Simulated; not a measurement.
Species: the bohrium ion Bh4+. Configuration: [Xe] 4f14 5d10 5f14 6s1 6p6 6d3 7p1 (not the ground configuration).

Method: Dirac Kohn-Sham, PBE, spin-unpolarised, spherical densities, point nucleus; open shells are shared between the two j in proportion to 2j + 1; computed with a radial shooting solver on a logarithmic mesh with Libxc functionals.

Energy parts (hartree):
total: -41877.8217
kinetic: 57873.0336
electron-nucleus: -114066.0717
Hartree: 14955.7240
exchange-correlation: -640.5075

Orbitals (lengths in bohr, moments of r in powers of bohr; r(90%) holds 90 % of the orbital's charge):
orbital      occ.  eigenvalue (hartree)      <r>   <1/r>  r(90%)       <r^4>  small-component weight
1s1/2           2             -6255.440  0.01063   169.7  0.0201   8.184e-08                1.85e-01
2s1/2           2             -1244.721  0.04373   44.62  0.0703  0.00001016                4.51e-02
2p1/2           2             -1204.254  0.03450   44.30  0.0599   5.510e-06                4.52e-02
2p3/2           4             -894.7979  0.04706   27.21  0.0767  0.00001446                3.52e-02
3s1/2           2             -330.1323   0.1153   15.74   0.171   0.0003646                1.58e-02
3p1/2           2             -312.1035   0.1074   15.57   0.164   0.0003007                1.57e-02
3p3/2           4             -238.0290   0.1297   11.02   0.195   0.0006036                1.27e-02
3d3/2           4             -211.9784   0.1109   10.92   0.173   0.0003670                1.26e-02
3d5/2           6             -198.6693   0.1171   10.19   0.181   0.0004403                1.20e-02
4s1/2           2             -92.94252   0.2480   6.704   0.356    0.006941                6.04e-03
4p1/2           2             -84.55061   0.2445   6.564   0.355    0.006827                5.93e-03
4p3/2           4             -63.84190   0.2860   5.014   0.412     0.01250                4.79e-03
4d3/2           4             -51.35376   0.2781   4.845   0.411     0.01208                4.56e-03
4d5/2           6             -47.86879   0.2894   4.584   0.426     0.01404                4.32e-03
4f5/2           6             -31.43399   0.2696   4.362   0.412     0.01204                3.97e-03
4f7/2           8             -30.42954   0.2749   4.264   0.419     0.01292                3.86e-03
5s1/2           2             -24.20282   0.4960   3.070   0.699      0.1055                2.21e-03
5p1/2           2             -20.62192   0.5077   2.946   0.721      0.1187                2.09e-03
5p3/2           4             -14.93042   0.5918   2.346   0.839      0.2186                1.64e-03
5d3/2           4              -9.87663   0.6340   2.135   0.916      0.3069                1.40e-03
5d5/2           6              -9.05485   0.6605   2.028   0.955      0.3619                1.31e-03
5f5/2           6              -3.24970   0.8100   1.611    1.24       1.028                8.71e-04
5f7/2           8              -3.09645   0.8299   1.569    1.27       1.140                8.35e-04
6s1/2           1              -5.40682    1.041   1.329    1.47       2.050                6.08e-04
6p1/2           2              -4.21507    1.126   1.212    1.60       2.878                5.18e-04
6p3/2           4              -3.12696    1.347  0.9668    1.92       5.905                3.64e-04
6d3/2         1.2              -1.77878    1.704  0.7492    2.48       16.27                2.22e-04
6d5/2         1.8              -1.68012    1.785  0.7113    2.60       19.51                2.03e-04
6f5/2           0              -0.71678    3.196  0.3828    4.71       202.8                6.02e-05
6f7/2           0              -0.71008    3.240  0.3777    4.76       212.6                5.93e-05
7s1/2           0              -1.62173    2.299  0.5636    3.23       47.58                1.37e-04
7p1/2    0.333333              -1.30746    2.589  0.4967    3.65       77.27                1.09e-04
7p3/2    0.666667              -1.10476    3.002  0.4226    4.21       137.6                8.53e-05
7d3/2           0              -0.74768    3.862  0.3316    5.43       380.3                5.75e-05
7d5/2           0              -0.72545    3.975  0.3225    5.59       426.1                5.52e-05

The highest occupied level is 7p3/2 at -30.062 eV. The configuration is held as typed, so some empty levels lie below it. The density falls to 0.001 e/bohr^3 at r = 3.99 bohr. Summed over all electrons, <r^2> = 53.35 bohr^2, which gives a Langevin (diamagnetic) susceptibility term of -42.3 x 10^-6 cm^3/mol.

Run on one thread of a shared host, so times are rough (Arm Neoverse N1): 0.35 s of CPU time, 0.35 s wall, 15 iterations on 2554 mesh points.
